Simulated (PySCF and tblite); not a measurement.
2 E/Z isomers of C₈H₁₂, numbered alike:

```
isomer                                                       SMILES  descriptors
     A  [CH2:1]=[CH:2]/[CH:3]=[C:4](\[CH3:5])[CH:6]1[CH2:7][CH2:8]1        3=4 E
     B  [CH2:1]=[CH:2]/[CH:3]=[C:4](/[CH3:5])[CH:6]1[CH2:7][CH2:8]1        3=4 Z
```

Computed spectrum of one of them (conformer average at 298.15 K; GFN2-xTB geometries, energies r2SCAN/cc-pVDZ (IEF-PCM, methanol) (D3(BJ) added where defined), GIAO shieldings BP86/pcSseg-1 (IEF-PCM, methanol); references on GFN2-xTB geometries), in ppm: ¹H (against TMS): 7.00 (1H), 5.81 (1H), 5.31 (1H), 5.25 (1H), 2.21 (3H), 1.55 (1H), 0.89 (2H), 0.55 (2H). ¹³C (against TMS): 154.9 (1C), 140.8 (1C), 127.1 (1C), 118.0 (1C), 25.1 (1C), 22.8 (1C), 12.7 (2C). Of the H, only those on carbon are given.

**Question.** Which isomer is it?

**Answer.** A. After a straight-line scaling (slope 0.85 to 1.15) of computed carbon shifts, the largest errors are A 4.6 ppm (at 154.9), B 8.2 ppm (at 127.1). Assigned: ¹H (against TMS): 7.00 (H2, 1H), 5.81 (H3, 1H), 5.31 (H1a, 1H), 5.25 (H1b, 1H), 2.21 (H5, 3H), 1.55 (H6, 1H), 0.89 (H7a/H8a, 2H), 0.55 (H7b/H8b, 2H). ¹³C (against TMS): 154.9 (C4), 140.8 (C2), 127.1 (C3), 118.0 (C1), 25.1 (C6), 22.8 (C5), 12.7 (C7/C8). For comparison, at another level (GFN2-xTB geometries, energies CAM-B3LYP/pcSseg-1 (IEF-PCM, cyclohexane) (D3(BJ) added where defined), GIAO shieldings CAM-B3LYP/pcSseg-1 (IEF-PCM, cyclohexane)) the isomers give: A: ¹H (against TMS): 6.83 (H2, 1H), 5.86 (H3, 1H), 5.33 (H1a, 1H), 5.28 (H1b, 1H), 2.08 (H5, 3H), 1.38 (H6, 1H), 0.67 (H7a/H8a, 2H), 0.44 (H7b/H8b, 2H). ¹³C (against TMS): 154.9 (C4), 145.1 (C2), 133.1 (C3), 123.5 (C1), 23.0 (C6), 20.6 (C5), 8.0 (C7/C8). B: ¹H (against TMS): 7.29 (H2, 1H), 6.22 (H3, 1H), 5.33 (H1a, 1H), 5.30 (H1b, 1H), 1.91 (H5, 3H), 1.53 (H6, 1H), 0.72 (H7a/H8a, 2H), 0.38 (H7b/H8b, 2H). ¹³C (against TMS): 153.8 (C4), 146.2 (C2), 140.5 (C3), 123.3 (C1), 26.7 (C5), 16.0 (C6), 7.7 (C7/C8).

Shifts are unscaled: against experiment ¹³C can be off by 15 ppm or more and ¹H by 0.8 ppm. At least one structure keeps an imaginary mode at the tight-binding level. The search found a single conformer for at least one isomer; other rotamers may be missing.

The run behind this (20 atoms in its input) took 3.9 min on one thread of Intel Xeon Platinum 8488C, with a peak memory of 1.2 GiB. The host was shared with other jobs.
